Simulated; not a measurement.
Program: an electronic-structure code.

input.yaml

```yaml
crystal:
  periodic: [false, false, false]
  atoms:
    - { symbol: Zn, position_ang: [-0.4484, -0.6793, -1.1313] }
    - { symbol: C, position_ang: [0.9841, 0.6515, 0.0862] }
    - { symbol: Cl, position_ang: [-1.4369, -1.6668, -2.7425] }
    - { symbol: H, position_ang: [-0.1479, 0.1544, 0.7455] }
    - { symbol: O, position_ang: [-1.2566, -0.4545, 0.8974] }
    - { symbol: H, position_ang: [1.6785, 0.6563, -0.7602] }
    - { symbol: H, position_ang: [1.5811, 0.2971, 0.9218] }
    - { symbol: H, position_ang: [0.6979, 1.6875, 0.2357] }
    - { symbol: H, position_ang: [-1.6517, -0.6463, 1.7473] }
basis:
  gaussian: { orbitals: def2-SVP }
hamiltonian:
  xc: pbe0
  dispersion: d4
neb:
  order_check: false
  images: 5
  f_tol: 0.05
  max_iterations: 8
  final_atoms:
    - { symbol: Zn, position_ang: [-0.4484, -0.6793, -1.1313] }
    - { symbol: C, position_ang: [0.9841, 0.6515, 0.0862] }
    - { symbol: Cl, position_ang: [-1.4369, -1.6668, -2.7425] }
    - { symbol: H, position_ang: [-0.1479, 0.1544, 0.7455] }
    - { symbol: O, position_ang: [-1.2566, -0.4545, 0.8974] }
    - { symbol: H, position_ang: [1.6785, 0.6563, -0.7602] }
    - { symbol: H, position_ang: [1.5811, 0.2971, 0.9218] }
    - { symbol: H, position_ang: [0.6979, 1.6875, 0.2357] }
    - { symbol: H, position_ang: [-1.6517, -0.6463, 1.7473] }
  initial_path:
    images:
      - { positions_ang: [[-0.4484, -0.6793, -1.1313], [0.9841, 0.6515, 0.0862], [-1.4369, -1.6668, -2.7425], [-0.1479, 0.1544, 0.7455], [-1.2566, -0.4545, 0.8974], [1.6785, 0.6563, -0.7602], [1.5811, 0.2971, 0.9218], [0.6979, 1.6875, 0.2357], [-1.6517, -0.6463, 1.7473]] }
      - { positions_ang: [[-0.4484, -0.6793, -1.1313], [0.9841, 0.6515, 0.0862], [-1.4369, -1.6668, -2.7425], [-0.1479, 0.1544, 0.7455], [-1.2566, -0.4545, 0.8974], [1.6785, 0.6563, -0.7602], [1.5811, 0.2971, 0.9218], [0.6979, 1.6875, 0.2357], [-1.6517, -0.6463, 1.7473]] }
      - { positions_ang: [[-0.4484, -0.6793, -1.1313], [0.9841, 0.6515, 0.0862], [-1.4369, -1.6668, -2.7425], [-0.1479, 0.1544, 0.7455], [-1.2566, -0.4545, 0.8974], [1.6785, 0.6563, -0.7602], [1.5811, 0.2971, 0.9218], [0.6979, 1.6875, 0.2357], [-1.6517, -0.6463, 1.7473]] }
      - { positions_ang: [[-0.4484, -0.6793, -1.1313], [0.9841, 0.6515, 0.0862], [-1.4369, -1.6668, -2.7425], [-0.1479, 0.1544, 0.7455], [-1.2566, -0.4545, 0.8974], [1.6785, 0.6563, -0.7602], [1.5811, 0.2971, 0.9218], [0.6979, 1.6875, 0.2357], [-1.6517, -0.6463, 1.7473]] }
      - { positions_ang: [[-0.4484, -0.6793, -1.1313], [0.9841, 0.6515, 0.0862], [-1.4369, -1.6668, -2.7425], [-0.1479, 0.1544, 0.7455], [-1.2566, -0.4545, 0.8974], [1.6785, 0.6563, -0.7602], [1.5811, 0.2971, 0.9218], [0.6979, 1.6875, 0.2357], [-1.6517, -0.6463, 1.7473]] }
      - { positions_ang: [[-0.4484, -0.6793, -1.1313], [0.9841, 0.6515, 0.0862], [-1.4369, -1.6668, -2.7425], [-0.1479, 0.1544, 0.7455], [-1.2566, -0.4545, 0.8974], [1.6785, 0.6563, -0.7602], [1.5811, 0.2971, 0.9218], [0.6979, 1.6875, 0.2357], [-1.6517, -0.6463, 1.7473]] }
      - { positions_ang: [[-0.4484, -0.6793, -1.1313], [0.9841, 0.6515, 0.0862], [-1.4369, -1.6668, -2.7425], [-0.1479, 0.1544, 0.7455], [-1.2566, -0.4545, 0.8974], [1.6785, 0.6563, -0.7602], [1.5811, 0.2971, 0.9218], [0.6979, 1.6875, 0.2357], [-1.6517, -0.6463, 1.7473]] }
  spring: -5.0
```

Launched with:

```bash
$ dft run input.yaml --threads 2 --pin off --max-ram 3072MiB --backend cpu --events-out ev --progress --plain --runs-dir out
```

Question: What happens when this is run?

Answer: The input was rejected before any iteration.

```
Error: 2 input errors — fix all and re-run
  1. invalid value for `neb.spring`: must be finite and > 0; got -5 eV/Å²
  2. invalid value for `neb.final_atoms`: is identical to crystal.atoms — the two endpoints must differ for a path to exist
```

The PBE0-D4/def2-SVP path search behind this (9 atoms in its input) lasted 0.03 s of wall time on 2 threads of Intel Xeon at 2.8 GHz (Skylake/Cascade Lake). The host was shared, so the time is rough. The program was a development build.
